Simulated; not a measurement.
The mean radii <r> (bohr) of the occupied orbitals of an atom or ion are listed with their occupations. Calculated with a radial shooting solver on a logarithmic mesh with Libxc functionals: scalar-relativistic Kohn-Sham, exchange-only LDA, spin-polarised, spherical densities, point nucleus.

| orbital | occ. | <r> |
|---|---|---|
| 1s up | 1 | 0.01409 |
| 1s down | 1 | 0.01409 |
| 2s up | 1 | 0.05921 |
| 2s down | 1 | 0.05921 |
| 2p up | 3 | 0.05487 |
| 2p down | 3 | 0.05487 |
| 3s up | 1 | 0.1517 |
| 3s down | 1 | 0.1517 |
| 3p up | 3 | 0.1550 |
| 3p down | 3 | 0.1550 |
| 3d up | 5 | 0.1406 |
| 3d down | 5 | 0.1405 |
| 4s up | 1 | 0.3100 |
| 4s down | 1 | 0.3100 |
| 4p up | 3 | 0.3255 |
| 4p down | 3 | 0.3256 |
| 4d up | 5 | 0.3251 |
| 4d down | 3 | 0.3253 |

Name the element and its charge. Open shells, if any, are filled with parallel spins first.

Answer. Z = 90, thorium, charge +46: Th46+ in [Kr] 4d8. The 1s radius gives Z: for a bare nucleus <r> = (2 gamma + 1)/(2Z) with gamma = sqrt(1 - (Z/c)^2), 0.01393 bohr for Z = 90, and screening makes it slightly larger (0.01409 here). The occupations add up to 44, and the charge is Z minus that.

The run behind this took 0.2 s of wall time on one thread (processor not recorded).
